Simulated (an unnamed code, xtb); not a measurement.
One start relaxed at several levels (xtb for GFN2-xTB, else the unnamed code in def2-TZVP; the unnamed code runs restricted): Al2(mu-H)2(OH)4 (intended: bonds 1 Al–Al, 2 Al–H, 4 Al–O, 4 H–O), reference geometry (rough xTB geometry).

```xyz
12

Al     0.0144     0.9008    -0.8974
Al    -0.0096    -0.8966     0.9089
H     -1.1598     0.1815     0.4044
O      0.3303     2.4233    -0.3886
H      0.5004     3.2801    -0.0286
O     -0.5774     0.4330    -2.3498
H     -0.8758     0.0453    -3.1563
H      1.1717    -0.1560    -0.3708
O      0.6146    -0.4754     2.3610
H      0.9702    -0.1073     3.1547
O     -0.3672    -2.4028     0.3777
H     -0.6116    -3.2262    -0.0152
```
Charge 0, spin multiplicity 1.

Bonds are judged by distance (1.2 times the sum of covalent radii, 1.32 for bridging hydrogen, 1.5 where pieces are held stiffly; atoms across a flat four-ring of two O, N, S or halogen bridges, and doubly bridged s-block atoms, are not joined).

```tsv
level	first stationary point	lowering from it (kcal/mol)	final structure	point group	Al–Al bonds (Å)	Al–O bonds (Å)	Al–H bonds (Å)	lowest mode (cm⁻¹)	rough cost (core-s, shared machine)
GFN2-xTB	minimum	0.0	same bonds	C2h	2.630	1.638	1.560	34	-
PBE	minimum	0.0	formed Al–H, Al–H (bonds: 1 Al–Al, 4 Al–H, 4 Al–O, 4 H–O)	D2	2.591	1.706	1.754 to 1.755	43	300
PBE0	minimum	0.0	formed Al–H, Al–H (bonds: 1 Al–Al, 4 Al–H, 4 Al–O, 4 H–O)	D2	[?]	[?]	[?]	45	700
```

Estimate the withheld PBE0 entries.


- PBE0, Al–Al bonds (Å): 2.574
- PBE0, Al–O bonds (Å): 1.687
- PBE0, Al–H bonds (Å): 1.742

GFN2-xTB: Another start of this set ends 32.5 kcal/mol lower at this level (bonds 2 Al–H, 6 Al–O, 4 H–O; C2v).
PBE: Another start of this set ends 17.5 kcal/mol lower at this level (bonds 1 Al–Al, 3 Al–H, 5 Al–O, 4 H–O; C1).
PBE0: Another start of this set ends 18.9 kcal/mol lower at this level (bonds 1 Al–Al, 3 Al–H, 5 Al–O, 4 H–O; C1).
